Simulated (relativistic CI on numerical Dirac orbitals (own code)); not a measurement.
# Crystal-field levels of Db⁴⁺, 6d

Calculated by Dirac-Coulomb-Breit CI, separate exchange-only KLI orbitals for each configuration, a model potential for QED, valence Slater integrals scaled by 0.8, one configuration in a parametric crystal field (own radial code).

Field parameters in Wybourne normalisation: Oh B⁴₀ = 21Dq, B⁴₄ = √(5/14) B⁴₀. The field is a parameter set, without covalency.

S is read from ⟨S²⟩ = S(S + 1).

Levels (cm⁻¹, degeneracy): 0 (4), 7618 (2), 28964 (4).

Which field gives this pattern?
A. Oh, 10Dq = 9500 cm⁻¹
B. Oh, 10Dq = 32300 cm⁻¹
C. Oh, 10Dq = 39900 cm⁻¹
D. Oh, 10Dq = 24700 cm⁻¹

D. Oh, 10Dq = 24700 cm⁻¹, ground level with S = 0.50.
